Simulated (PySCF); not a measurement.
C2H2BF2N. Atoms are numbered in the order given.

```xyz
8

F      1.9405    -0.0800     0.0038
B      0.7230     0.2821     0.3541
C     -0.1253     1.5467     0.0918
N     -1.1102     0.7733    -0.2755
C     -0.6580    -0.5031     0.3715
F     -0.8046    -1.5937    -0.4314
H     -0.1328     2.6314    -0.0704
H     -1.2346    -0.6527     1.2978
```

Geometry: r2SCAN-D4/def2-SVP. The structure was generated by enumeration; whether it is a known compound was not checked.

All values below come from PBE0/pcSseg-1 in PySCF.

GIAO shieldings, no solvent; atoms alike by connectivity are averaged. δ = σ(ref) − σ: ¹⁹F against CFCl3 (σ = 167.2 ppm); ¹¹B against BF3 (σ = 88.8 ppm); ¹³C against TMS (σ = 186.3 ppm); ¹⁵N against NH3 (σ = 267.4 ppm); ¹H against TMS (σ = 31.56 ppm), references at their B3LYP-D3(BJ)/def2-TZVP geometries, non-relativistic.

```tsv
nucleus	atoms	count	δ (ppm)
¹⁹F	F1	1	-118.4
¹⁹F	F6	1	-169.5
¹¹B	B2	1	9.7
¹³C	C3	1	206.4
¹³C	C5	1	114.9
¹⁵N	N4	1	528.3
¹H	H7	1	9.82
¹H	H8	1	6.27
```
